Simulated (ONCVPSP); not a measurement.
## Ranking ONCV potentials for Fr (Z = 87)

All share these settings but for the change named:

francium, optimised norm-conserving Vanderbilt (ONCV), made with ONCVPSP 4.0.1 (PBE, scalar-relativistic). Core [Xe] 4f14 5d10, reference 6s2 6p6 7s0.5 (charge +0.5). Waves: 6s+7s: rc 2.70 bohr, ncon 4, nbas 8, qcut 4.7 1/bohr, 3 projectors, debl 0.6 Ha; 6p: rc 3.40 bohr, ncon 4, nbas 7, qcut 4.2 1/bohr, 2 projectors, debl 2.9 Ha; d scattering state at 0.18 Ha: rc 2.90 bohr, ncon 3, nbas 7, qcut 3.7 1/bohr, 2 projectors, debl 3.3 Ha. Local part: polynomial inside 2.65 bohr (lpopt 2, dvloc0 0 Ha). Core correction: Teter function, fcfact 4.75, rcfact 1.3.

In the d channel the program set the typed energies aside and used 0.050, 3.350 Ha.

Test errors are all-electron minus pseudo excitation energies from the reference, over 6s2 6p6 7s1; 6s2 6p6 7s0; 6s2 6p6 7s0 7p1; 6s2 6p6 6d1 7s0. None of these files shows a bound ghost.

The base gives 7.2 meV.

Of 5 variants that were run, those that failed, showed a ghost or another fault, or gave nearly equal values are left out.

A variant can come out equal or close to the base, since the largest error may sit in a test that the change hardly touches while other tests move.

(1) Rank these variants by their largest absolute test error, smallest first.
A. p: qcut 2.6
B. s: nproj 4
C. p: rc 3.94

Answers

(1) B (7.2 meV), A (8.4 meV), C (21.6 meV).

Time and hardware: 4 timed runs behind this took 8.2 to 9.6 s of wall time each, on one thread (processor not recorded).
